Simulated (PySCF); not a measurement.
**Bond curve of FmH**

Set-up: PySCF, spin-free X2C with a Gaussian nucleus, basis sets Fm cc-pVDZ-X2C, H cc-pVDZ-DK. Energies in eV from Fm (5f12 7s2) + H in their ground configurations at the same level. All curves are PBE0. state 1: quartet, about 12.0 electrons in the 5f shell (Mulliken), real f orbitals that mix terms; state 2: Ms = 0.5 determinant of mixed spin, about 12.0 electrons in the 5f shell (Mulliken), real f orbitals that mix terms, a second solution, started from another occupation.

| R (Å) | state 1 | state 2 |
| --- | --- | --- |
| 1.786 | -0.967 | -0.978 |
| 1.869 | -1.137 | -1.129 |
| 1.952 | -1.235 | -1.213 |
| 2.015 | -1.271 | -1.242 |
| 2.077 | -1.282 | -1.247 |
| 2.139 | -1.272 | -1.233 |
| 2.222 | -1.233 | -1.191 |
| 2.326 | -1.155 | -1.110 |
| 2.451 | -1.034 | -0.989 |
| 2.617 | -0.852 | -0.809 |

Task: Put a parabola through the three lowest points of the state 1 curve and estimate Re, k and ωe (reduced mass 1.004 u; 1 eV/Å² = 0.16022 mdyn/Å; ωe = 1302.8·√(k/μ) cm⁻¹).

Result: Through R = 2.015, 2.077, 2.139 Å the second-order coefficient is 2.73 eV/Å², so Re ≈ 2.078 Å, k ≈ 0.875 mdyn/Å and ωe ≈ 1216 cm⁻¹. A polynomial fit of higher order to the unrounded PBE0 energies gives Re = 2.076 Å, k = 0.854 mdyn/Å, ωe = 1202 cm⁻¹; anharmonicity and rounding make the difference.

The higher-order fit for each curve: state 1: Re = 2.076 Å, ωe = 1202 cm⁻¹, De = 1.28 eV; state 2: Re = 2.061 Å, ωe = 1190 cm⁻¹, minimum 1.25 eV below the ground-state fragments.

These are scalar-relativistic numbers at best; spin–orbit coupling would shift them, the dissociation energy most. With d or f electrons several states lie close, and the lowest PBE0 determinant need not be the measured ground state.
